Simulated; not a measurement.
Sm3+, 59 electrons, occupied as [Xe] 4f5. Method: scalar-relativistic Kohn-Sham, LDA (Slater exchange, Perdew-Wang correlation), spin-polarised, spherical densities, point nucleus; open shells are filled with parallel spins first (spin-orbit coupling, left out, can overturn this in heavy ions); computed with a radial shooting solver on a logarithmic mesh with Libxc functionals.

Radial electron density D(r) = 4 pi r^2 rho(r):

r (bohr),D(r) (e/bohr),spin D(r)
0.003415,23.93,-0.0000128
0.004555,34.70,-0.0000184
0.006075,48.02,-0.0000253
0.008168,62.89,-0.0000333
0.01089,75.41,-0.0000418
0.01453,81.99,-0.0000545
0.01938,80.37,-0.0000886
0.02585,74.20,-0.000200
0.03448,74.05,-0.000542
0.04598,88.00,-0.00145
0.06133,106.1,-0.00322
0.0818,105.2,-0.00360
0.1091,86.30,0.0145
0.1455,83.70,0.120
0.1941,95.51,0.495
0.2589,75.20,1.44
0.3452,41.65,3.09
0.4605,41.84,4.92
0.6142,42.27,5.64
0.8257,23.65,4.70
1.101,12.72,2.97
1.469,8.644,1.33
1.959,3.968,0.361
2.613,0.8945,0.0512
3.485,0.08294,0.00409
4.648,0.002553,0.000231

D(r) has 4 maxima, at r = 0.0157, 0.0703, 0.196, 0.540 bohr, and minima at 0.0303, 0.129, 0.389 bohr, inside which lie 1.95, 11.15, 29.17 electrons.

The calculation behind this took 0.34 s (wall time) on one thread (processor not recorded).
